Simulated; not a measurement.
A nudged elastic band was laid between two geometries of C₃H₉SbSi (14 atoms, charge 0, multiplicity 1).

All numbers below come from RKS revPBE-D4/def2-SVP.

| Quantity | Value |
| --- | --- |
| movable images | 7 |
| climbing image | yes |
| spring | 5.0 eV/Å² |
| optimiser | quadratic models (default) |
| start path | IDPP |
| force threshold | 0.05 eV/Å |
| iteration limit | 51 |
| end points | relaxed |

Image 0:

```xyz
14
Properties=species:S:1:pos:R:3
C -1.071 1.948 1.242
C -1.145 0.603 1.243
Sb 0.441 -0.766 1.857
Si 1.311 -0.725 -0.604
C -0.063 -1.378 -1.743
H -0.156 2.489 1.541
H -1.932 2.572 0.939
H -2.086 0.109 0.936
H 1.511 0.538 2.272
H 1.668 0.691 -0.977
H 2.549 -1.578 -0.745
H -0.337 -2.420 -1.478
H 0.265 -1.365 -2.803
H -0.969 -0.745 -1.651
```

Image 8:

```xyz
14
Properties=species:S:1:pos:R:3
C -0.049 2.493 1.664
C -1.020 1.683 1.201
Sb -1.027 -0.495 1.319
Si 0.063 -0.603 -1.051
C 0.509 -2.382 -1.551
H 0.872 2.104 2.130
H -0.136 3.593 1.592
H -1.926 2.120 0.741
H 0.550 -0.539 2.049
H -0.942 -0.032 -2.023
H 1.286 0.277 -1.078
H 1.247 -2.815 -0.845
H 0.952 -2.404 -2.569
H -0.391 -3.029 -1.551
```

Problem. Which bonds break or form, and what moves?

Solution. No bond is made or broken. The dihedral C2–Sb3–Si4–H11 goes from 179 to 52°.

Problem. Give the energies along the band, and the barrier.

Solution. It converged. The highest image is number 4 of 0 to 8, 5.9 kJ/mol above the first end and 4.6 kJ/mol above the last; the last end lies 1.3 kJ/mol above the first. A vibrational analysis at the climbing image gives one clearly imaginary mode, 44i cm⁻¹: a first-order saddle point.

| image | path coordinate (Å) | energy (kJ/mol) | dihedral C2–Sb3–Si4–H11 (°) |
| --- | --- | --- | --- |
| 0 | 0.00 | 0.0 | 179 |
| 1 | 0.97 | 0.8 | 165 |
| 2 | 1.93 | 2.6 | 150 |
| 3 | 2.90 | 4.6 | 133 |
| 4 | 3.86 | 5.9 | 115 |
| 5 | 4.71 | 5.5 | 98 |
| 6 | 5.55 | 3.8 | 82 |
| 7 | 6.39 | 2.1 | 66 |
| 8 | 7.24 | 1.3 | 52 |

Problem. What is the geometry of the highest image?

Solution. 
```xyz
14
Properties=species:S:1:pos:R:3
C -0.494 2.470 1.783
C -1.057 1.351 1.291
Sb -0.273 -0.669 1.529
Si 0.722 -0.686 -0.900
C 0.057 -2.166 -1.889
H 0.465 2.466 2.327
H -0.979 3.456 1.653
H -2.021 1.409 0.754
H 1.230 -0.079 2.167
H 0.355 0.604 -1.588
H 2.226 -0.765 -0.817
H 0.343 -3.122 -1.405
H 0.466 -2.164 -2.921
H -1.050 -2.133 -1.956
```

Problem. What are the harmonic wavenumbers there?

Solution. 44i, 57, 111, 134, 165, 265, 292, 392, 458, 491, 514, 587, 638, 651, 687, 836, 859, 901, 905, 962, 979, 1210, 1219, 1360, 1391, 1391, 1603, 1865, 2128, 2145, 2970, 3042, 3069, 3075, 3077, 3139 cm⁻¹.

The band took 12 iterations and about 9 core-minutes.

Run time: 4.9 min on 2 threads of AMD EPYC 7R43 64-Core Processor (Zen 3), on a shared host, peak memory 0.19 GiB.
